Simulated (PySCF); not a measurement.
Species: C₉H₉N.
SMILES with atom numbers: `[CH2:1]=[CH:2]/[CH:3]=[CH:4]/[c:5]1[cH:6][cH:7][cH:8][cH:9][n:10]1` (hydrogens: H11, H12 on C1; H13 on C2; H14 on C3; H15 on C4; H16 on C6; H17 on C7; H18 on C8; H19 on C9)

Torsions of this conformer, `[CH2:1]=[CH:2]/[CH:3]=[CH:4]/[c:5]1[cH:6][cH:7][cH:8][cH:9][n:10]1`: C1–C2–C3–C4 180°, C3–C4–C5–C6 180°.

The closed-shell ground state was solved at several levels (PySCF, density fitting, gas phase, non-relativistic). Geometry: PBE0-D3(BJ)/def2-SVP, one conformer, isolated molecule.

| level | basis functions | HOMO (eV) | LUMO (eV) | gap (eV) | dipole (D) |
| --- | --- | --- | --- | --- | --- |
| CAM-B3LYP/def2-SVPD | 272 | -7.40 | -0.70 | 6.70 | 1.76 |
| PBE0/pcSseg-1 | 215 | -6.30 | -1.71 | 4.59 | 1.68 |

Estimate the row for wB97X-D/pcSseg-1, a basis of 215 functions; the other rows only guide the guess.

HOMO -7.95 eV, LUMO -0.07 eV, gap 7.88 eV, dipole 1.71 D.

Over all these levels, which gives the widest orbital gap and which the narrowest?

wB97X-D/pcSseg-1 (range-separated hybrid) has the widest, 7.88 eV, and PBE0/pcSseg-1 (global hybrid, 25 % exact exchange) the narrowest, 4.59 eV. The two share the basis. From the narrowest to the widest the HOMO moves by -1.65 eV and the LUMO by +1.64 eV.

How far do the dipole and the HOMO energy spread over the levels?

The dipole runs from 1.68 to 1.76 D (mean 1.72 D) and the HOMO from -7.95 to -6.30 eV.

Wall times with 19 atoms in the input: PBE0/pcSseg-1 NMR shielding, 36 s; wB97X-D/pcSseg-1 NMR shielding, 46 s; TDDFT CAM-B3LYP/def2-SVPD, 4 min. They ran on one thread (processor not recorded). This isn't a like-for-like benchmark.
